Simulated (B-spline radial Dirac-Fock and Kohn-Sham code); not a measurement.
## Auger parameter of fermium: the K level and its strongest K-LL line

Model: relaxed Dirac-Fock hole states (ΔSCF) with Breit and QED corrections and a finite nucleus. Program: a B-spline atomic structure program. The modified Auger parameter α′ is the binding energy plus the kinetic energy of the Auger electron; it does not depend on the energy zero. For free ions it tends to fall with charge, since less charge screens the final holes.

```tsv
species	configuration	binding 1s (eV)	Auger line	kinetic (eV)	α′ (eV)
Fm	[Rn] 5f12 7s2	141923.3	L2L3 J=2	94016.9	235940.1
Fm	[Rn] 5f12 6d1 7s1	141922.4	L2L3 J=2	94018.8	235941.2
Fm	[Rn] 5f13 7s1	141916.4	L2L3 J=2	94025.8	235942.2
Fm	[Rn] 5f14	141910.9	L2L3 J=2	94033.9	235944.8
Fm⁺	[Rn] 5f12 7s1	141930.6	L2L3 J=2	94008.3	235938.9
Fm²⁺	[Rn] 5f12	141939.0	L2L3 J=2	93998.9	235937.9
Fm²⁺ (Watson 2.2 Å)	[Rn] 5f12	141925.9	L2L3 J=2	94012.0	235937.9
Fm²⁺ (Watson 2.4 Å)	[Rn] 5f12	141927.0	L2L3 J=2	94010.9	235937.9
Fm³⁺	[Rn] 5f11	141956.5	L2L3 J=2	93978.7	235935.2
Fm³⁺	[Rn] 5f9 6d2	141969.6	L2L3 J=2	93963.0	235932.5
Fm³⁺ (Watson 2.2 Å)	[Rn] 5f11	141936.8	L2L3 J=2	93998.3	235935.2
Fm³⁺ (Watson 2.4 Å)	[Rn] 5f11	141938.5	L2L3 J=2	93996.7	235935.2
Fm⁴⁺	[Rn] 5f10	141975.6	L2L3 J=2	93957.0	235932.5
Fm⁵⁺	[Rn] 5f9	141996.1	L2L3 J=2	93933.8	235929.9
Fm⁶⁺	[Rn] 5f8	142018.0	L2L3 J=2	93909.4	235927.4
Fm⁷⁺	[Rn] 5f7	142041.1	L2L3 J=2	93883.7	235924.8
```

Values without a named source are computed, but for edge energies of neutral atoms, which are taken from tables.

Timing: 4 of the runs behind this took 61 s to 1.8 min of wall time each, on one thread of Arm Neoverse N1 or Arm Neoverse V1. The hosts were shared with other jobs.
